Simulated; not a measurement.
```yaml
crystal:
  periodic: [false, false, false]
  atoms:
    - {symbol: C, position_ang: [0.994595, -1.052064, 2.634620]}
    - {symbol: C, position_ang: [0.665092, -0.531460, 1.452568]}
    - {symbol: N, position_ang: [0.403709, -0.118776, 0.515518]}
    - {symbol: B, position_ang: [-0.759665, 0.751076, -1.925194]}
    - {symbol: O, position_ang: [0.149257, 0.199399, -2.596910]}
    - {symbol: O, position_ang: [-0.648221, 1.957189, -1.586859]}
    - {symbol: O, position_ang: [-1.810047, 0.115286, -1.649720]}
    - {symbol: H, position_ang: [1.988259, -1.393040, 2.660168]}
    - {symbol: H, position_ang: [1.938259, -1.393040, 2.610168]}
    - {symbol: H, position_ang: [0.920613, -0.353583, 3.351572]}
    - {symbol: H, position_ang: [0.855725, 0.721851, -2.677770]}
    - {symbol: H, position_ang: [-1.320949, 2.215376, -1.077695]}
    - {symbol: H, position_ang: [-1.750010, -0.729950, -1.895774]}
basis:
  gaussian: {orbitals: cc-pVDZ}
hamiltonian: {xc: {name: LC-wPBE}}
output: {forces: true}
```

```sh
$ dft run in.yaml --threads 4 --pin off --events-out ev --progress --plain --max-ram 11315MiB
```

It prints (some lines left out):

```
Functional definition: LC-wPBE
1465 factors; their error is unknown
442 factors; integrals over basis functions are off by at most 1.5e-5 eV
mean field evaluation 1: about -10294.6309 eV, gradient 7.4e1 eV
mean field evaluation 2: about -10297.8961 eV, gradient 6.4e1 eV
mean field evaluation 4: about -10304.4445 eV, gradient 4.0e0 eV
mean field evaluation 8: about -10304.3996 eV, gradient 3.5e-2 eV
mean field evaluation 16: about -10304.3996 eV, gradient 5.0e-5 eV
mean field -10304.39958758 eV, -378.6797002708 hartree, gradient 2.3e-5 eV, S^2 0.000000; 0 other end points of the search recorded, 0 dependent functions left out
reference -10304.39958759 eV, -378.6797002710 hartree; 27, 27 occupied and 101, 101 virtual orbitals, 1465 factors
Total energy: -10304.39958759 eV, -378.6797002710 hartree
Atom 0 at     0.994595    -1.052064     2.634620 Å, force    -7.579606    -1.099103     0.833499 eV/Å
Atom 1 at     0.665092    -0.531460     1.452568 Å, force     4.276523    -6.072932    11.815286 eV/Å
Atom 2 at     0.403709    -0.118776     0.515518 Å, force    -4.702313     7.080051   -16.001902 eV/Å
Atom 3 at    -0.759665     0.751076    -1.925194 Å, force     0.039349    -0.098281     0.231206 eV/Å
Atom 4 at     0.149257     0.199399    -2.596910 Å, force     0.973076    -6.315668    -3.356252 eV/Å
Atom 5 at    -0.648221     1.957189    -1.586859 Å, force     4.713773     5.350479    -1.133972 eV/Å
Atom 6 at    -1.810047     0.115286    -1.649720 Å, force    -6.326623     1.503235     3.038100 eV/Å
Atom 7 at     1.988259    -1.393040     2.660168 Å, force  2023.317734    -0.695293  2022.595643 eV/Å
Atom 8 at     1.938259    -1.393040     2.610168 Å, force -2015.745396    -1.475741 -2022.764602 eV/Å
Atom 9 at     0.920613    -0.353583     3.351572 Å, force     0.475943     2.225923     3.610973 eV/Å
Atom 10 at     0.855725     0.721851    -2.677770 Å, force     4.649689     3.153643    -0.680351 eV/Å
Atom 11 at    -1.320949     2.215376    -1.077695 Å, force    -4.205560     1.916410     3.277230 eV/Å
Atom 12 at    -1.750010    -0.729950    -1.895774 Å, force     0.113411    -5.472722    -1.464857 eV/Å
Dipole moment:     0.734731    -0.197057     0.787907 e Å
```

Something in this input is off. What?

One atom was put on top of another. Self-consistency was reached. The result belongs to that input, not to the molecule as meant.
